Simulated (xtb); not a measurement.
C$_{4}$H$_{16}$Ga$_{2}$N$_{2}$, singlet, at a GFN2-xTB geometry (such geometries of metal compounds can be far from the true shape).

Input for xtb:
```
$ xtb mol.xyz --gfn 2 --gbsa acetonitrile --json

# file mol.xyz
24

Ga     1.48602766    -0.02870464     0.00277676
Ga    -1.48602811     0.02870452    -0.00252355
N      0.02735221     1.41668289     0.00722239
H      0.04076898     2.03652069    -0.80235586
H      0.03768029     2.02679436     0.82422060
C      2.29678491    -0.04527347     1.85729481
H      2.90717867    -0.93629458     2.02914745
H      1.50838124    -0.03041697     2.61620418
H      2.94112821     0.82134301     2.03000868
C      2.28608292    -0.04324711    -1.85631290
H      2.89525504    -0.93410565    -2.03310112
H      2.92920581     0.82359563    -2.03223986
H      1.49282297    -0.02755555    -2.61019969
N     -0.02737561    -1.41668884     0.00583406
H     -0.03788947    -2.03578903    -0.80435127
H     -0.04063103    -2.02754412     0.82223400
C     -2.30342741     0.04358567     1.84909087
H     -2.94838423    -0.82318670     2.01870474
H     -2.91443469     0.93445089     2.01956597
H     -1.51774898     0.02803671     2.61080744
C     -2.27941464     0.04494146    -1.86445493
H     -2.92190140    -0.82173964    -2.04347534
H     -1.48345757     0.02993521    -2.61550753
H     -2.88795063     0.93596164    -2.04261408
```

Problem. What does this run give for the total energy, partial charges in atom order?

Solution. 
The total energy is -24.979948 Ha and the partial charges in atom order comes out as Ga1 -0.02, Ga2 -0.02, N3 -0.34, H4 0.18, H5 0.18, C6 -0.16, H7 0.05, H8 0.07, H9 0.05, C10 -0.16, H11 0.05, H12 0.05, H13 0.07, N14 -0.34, H15 0.18, H16 0.18, C17 -0.16, H18 0.05, H19 0.05, H20 0.07, C21 -0.16, H22 0.05, H23 0.07, H24 0.05.
